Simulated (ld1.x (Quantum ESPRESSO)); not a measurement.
Pseudopotential generation for uranium: RRKJ, LDA (PZ), fully relativistic.

* Element: U (Z = 92)
* Generator: ld1.x (Quantum ESPRESSO) 7.5
* Type: norm-conserving RRKJ (Kleinman–Bylander form)
* Functional: LDA (PZ)
* Relativity: fully relativistic
* Frozen core: [Xe] 4f14 5d10
* Valence charge: 14
* Reference configuration: 5f3 6s2 6p6 6d1 7s2 7p0
* Partial waves: 6p (bound): rc 1.70 bohr; 6d (bound): rc 4.15 bohr; 5f (bound): rc 1.80 bohr; 6s (bound): rc 2.15 bohr
* Local potential: the s channel
* Core correction: none
* rho0: 0.02

Open shells are filled in proportion to 2j + 1 (rel_dist='average').

Occupied shells without a wave of their own: 7s. They enter only through the test configuration that unscreens the potential.

All-electron outer shells of the reference configuration (LDA (PZ), scalar-relativistic, ld1.x):

```
shell  level (eV)  outermost node (bohr)  outermost maximum (bohr)
   5p     -207.17                   0.41                      0.71
   5d      -99.00                   0.43                      0.80
   6s      -48.09                   0.78                      1.35
   6p      -23.37                   0.89                      1.61
   7s       -4.40                   1.75                      3.46
   5f       -3.48                   0.44                      1.07
   6d       -2.47                   1.07                      2.41
   7p       -1.22                   2.22                      4.97
```

Q: Does the generator finish with these settings?

A: No. ld1.x (Quantum ESPRESSO) 7.5 stopped with "compute_phi: phi has nodes before r_c": the RRKJ expansion in Bessel functions gave a pseudo-wave with a node inside its radius. Before that it printed "This function has    1 nodes for 0 < r <    1.696".

Run time: the calculation behind this lasted 0.16 s of wall time on one thread (processor not recorded).
